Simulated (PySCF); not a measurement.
Geometries of 2 isomers of C2H4BNO2, from PBE0-D3(BJ)/def2-SVP geometry optimisation, gas phase (PySCF). One conformer each, no zero-point energy, no frequencies.

**Question.** Which is lower in electronic energy at this level?
A.
```xyz
10
angstrom
C      1.656   -0.396    0.018
O      0.628    0.568    0.024
B     -0.671    0.243    0.030
O     -1.100   -1.041    0.034
C     -1.708    1.415    0.036
N     -2.521    2.240    0.040
H      2.355   -0.171    0.837
H      2.205   -0.333   -0.934
H      1.265   -1.416    0.142
H     -2.057   -1.133    0.045
```
B.
```xyz
10
angstrom
O     -1.536   -0.658   -0.801
B     -0.634   -0.172    0.100
O     -0.929    0.151    1.391
C      0.834    0.043   -0.390
C      1.740    0.974    0.278
N      1.982   -0.192    0.634
H     -2.431   -0.772   -0.471
H     -1.831   -0.030    1.670
H      1.080   -0.257   -1.418
H      2.093    1.993    0.457
```

**Answer.** A. That is `COB(C#N)O`, 33.8 kcal/mol below the other.

| SMILES | atoms numbered as above | E (Eh) | relative (kcal/mol) | relative (kJ/mol) | dipole (D) |
| --- | --- | --- | --- | --- | --- |
| COB(O)C#N | [CH3:1][O:2][B:3]([OH:4])[C:5]#[N:6] | -308.18180 | 0.0 | 0.0 | 3.86 |
| OB(O)[C@H]1C=N1 | [OH:1][B:2]([OH:3])[C@H:4]1[CH:5]=[N:6]1 | -308.12801 | 33.8 | 141.2 | 3.44 |

As drawn, the lower has a C≡N group, which the higher lacks; the higher has a three-membered ring and a C=N bond, which the lower lacks.

Of two timed runs behind this (PBE0-D3(BJ)/def2-SVP geometry optimisation; inputs of 10 atoms), the shorter took 16 s of wall time and the longer 35 s, on one thread of Arm Neoverse V2 (where recorded). Some hosts were shared with other jobs, which can slow a run.
